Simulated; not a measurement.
# Molecular dynamics of C2H6BN

input.yaml

```yaml
crystal:
  periodic: [false, false, false]
  atoms:
    - { symbol: B, position_ang: [0.848421, 0.963245, -0.516542] }
    - { symbol: C, position_ang: [-0.467765, 1.114347, 0.020273] }
    - { symbol: "N", position_ang: [-0.941109, -0.258401, 0.241365] }
    - { symbol: C, position_ang: [0.409816, -1.002306, 0.043343] }
    - { symbol: H, position_ang: [1.906678, 1.272958, -0.926913] }
    - { symbol: H, position_ang: [-1.173869, 1.92496, 0.131059] }
    - { symbol: H, position_ang: [-1.580139, -0.497952, 1.001478] }
    - { symbol: H, position_ang: [1.180307, -0.614155, 0.73367] }
    - { symbol: H, position_ang: [-0.541066, -0.812628, -0.828375] }
    - { symbol: H, position_ang: [0.358745, -2.090076, 0.100632] }
basis:
  gaussian: { orbitals: "6-31G" }
hamiltonian:
  xc: b3lyp
  dispersion: d4
md:
  timestep: 0.5
  n_steps: 200
  ensemble: nve
  temperature: 300.0
  initial_velocities: maxwell_boltzmann
  seed: 10094
```

Run as:

```bash
$ dft run input.yaml --threads 1 --pin off --max-ram 2048MiB --backend cpu --events-out ev --progress --plain --runs-dir out
```

It starts at the highest image of a converged band. Of that band: Neighbouring images differ by up to 2.0 eV, so the band resolves the path poorly. A vibrational analysis at the climbing image gives one clearly imaginary mode, 1872i cm⁻¹: a first-order saddle point.

Output, in part (step lines, the closing report, with atoms numbered from 0):

```
md step     0: t =     0.00 fs  T =   300.0 K  F+E_penalty+E_count = -4331.33626728 eV  E_kin = 0.310224 eV  conserved = -4331.02604329 eV  (25 SCF iters)
[... lines left out ...]
Total energy: -4333.35392261 eV, -159.2478194032 hartree
Atom 0 at     0.879951     0.720744    -0.418085 Å, force    -1.536839     0.543445     1.962782 eV/Å
Atom 1 at    -0.483957     1.155642    -0.108038 Å, force     1.619375    -1.433419    -0.874003 eV/Å
Atom 2 at    -1.024662    -0.275493     0.262373 Å, force    -1.097798    -1.620484    -0.843529 eV/Å
Atom 3 at     0.561669    -0.841687     0.058016 Å, force    -0.037865     2.176993     0.441760 eV/Å
Atom 4 at     1.756319     1.441765    -0.733946 Å, force     0.729460    -0.376004    -0.210980 eV/Å
Atom 5 at    -1.014378     2.053565    -0.308759 Å, force    -1.492753     0.199322     0.314646 eV/Å
Atom 6 at    -1.175290    -0.482895     1.308989 Å, force    -0.397791     0.540945    -1.633058 eV/Å
Atom 7 at     0.742918    -1.250051     1.071159 Å, force     0.521427    -0.005182    -0.685957 eV/Å
Atom 8 at    -1.919720    -0.769951    -0.332514 Å, force     3.022179     1.524021     1.828466 eV/Å
Atom 9 at     0.967212    -1.377133    -0.787106 Å, force    -1.329395    -1.549637    -0.300126 eV/Å
Dipole moment:    -0.593921    -0.685344     0.221281 e Å
```

The steps, from the saved trajectory:

| time (fs) | T (K) | potential energy less start (eV) | conserved less start (meV/atom) |
| --- | --- | --- | --- |
| 0.0 | 300 | 0.000 | 0.00 |
| 3.0 | 184 | 0.121 | 0.12 |
| 6.0 | 148 | 0.158 | 0.05 |
| 9.0 | 102 | 0.206 | 0.10 |
| 12.0 | 198 | 0.108 | 0.20 |
| 15.0 | 947 | -0.669 | -0.01 |
| 18.0 | 2166 | -1.935 | -0.58 |
| 21.0 | 2162 | -1.925 | -0.03 |
| 24.0 | 2007 | -1.765 | 0.08 |
| 27.0 | 2533 | -2.322 | -1.29 |
| 30.0 | 1680 | -1.440 | -1.30 |
| 33.0 | 1055 | -0.777 | 0.35 |
| 36.0 | 1712 | -1.460 | 0.05 |
| 39.0 | 2714 | -2.507 | -1.07 |
| 42.0 | 2920 | -2.721 | -1.14 |
| 45.0 | 1570 | -1.312 | 0.13 |
| 48.0 | 1176 | -0.905 | 0.11 |
| 51.0 | 966 | -0.683 | 0.53 |
| 54.0 | 1924 | -1.685 | -0.59 |
| 57.0 | 1819 | -1.571 | 0.02 |
| 60.0 | 2577 | -2.361 | -0.55 |
| 63.0 | 2136 | -1.896 | 0.25 |
| 66.0 | 1418 | -1.157 | -0.05 |
| 69.0 | 590 | -0.297 | 0.30 |
| 72.0 | 1530 | -1.280 | -0.85 |
| 75.0 | 2474 | -2.261 | -1.21 |
| 78.0 | 2455 | -2.230 | -0.12 |
| 81.0 | 1958 | -1.714 | 0.05 |
| 84.0 | 1962 | -1.740 | -2.09 |
| 87.0 | 1372 | -1.128 | -1.94 |
| 90.0 | 1129 | -0.855 | 0.24 |
| 93.0 | 2116 | -1.879 | -0.11 |
| 96.0 | 2528 | -2.314 | -1.09 |
| 99.0 | 2816 | -2.615 | -1.38 |

The run went to its last step. The conserved energy stayed within 2.1 meV per atom of its start (net change -0.28 meV per atom), so there is no drift, though single steps change it by up to 22 meV in the whole system, a sign of fast motions only just resolved. The system heated up, since it started high on the potential surface and ran downhill. A run of 0.1 ps of so small a system gives no equilibrium averages. The orbitals stay closed-shell, which can raise the energy where a bond breaks towards radicals; this wasn't checked here. Limits of this set-up: no polarisation functions.

The step under study would form N3–H9 and break C4–H9. These pairs go: N3–H9 1.27 → 1.18 Å, C4–H9 1.30 → 2.51 Å. In the last frame they stand as after the step (other bonds may differ from the relaxed reactants and products). These pairs come and go: their bonding changes 17 times, last at 93 of 100 fs, so the outcome isn't settled. Also joined: B1–C4 2.09 → 1.66 Å. It ends as one piece, C2H6BN. Pairs count as bonded within 1.25 times the sum of covalent radii (0.12 Å more for H–H).

Last frame:

```xyz
10
Properties=species:S:1:pos:R:3
B 0.880 0.721 -0.418
C -0.484 1.156 -0.108
N -1.025 -0.276 0.262
C 0.562 -0.842 0.058
H 1.756 1.442 -0.734
H -1.014 2.054 -0.309
H -1.175 -0.483 1.309
H 0.743 -1.250 1.071
H -1.920 -0.770 -0.333
H 0.967 -1.377 -0.787
```

The run took 7.9 min on 1 thread of Intel(R) Xeon(R) Processor @ 2.70GHz, on a shared host, peak memory 0.12 GiB.
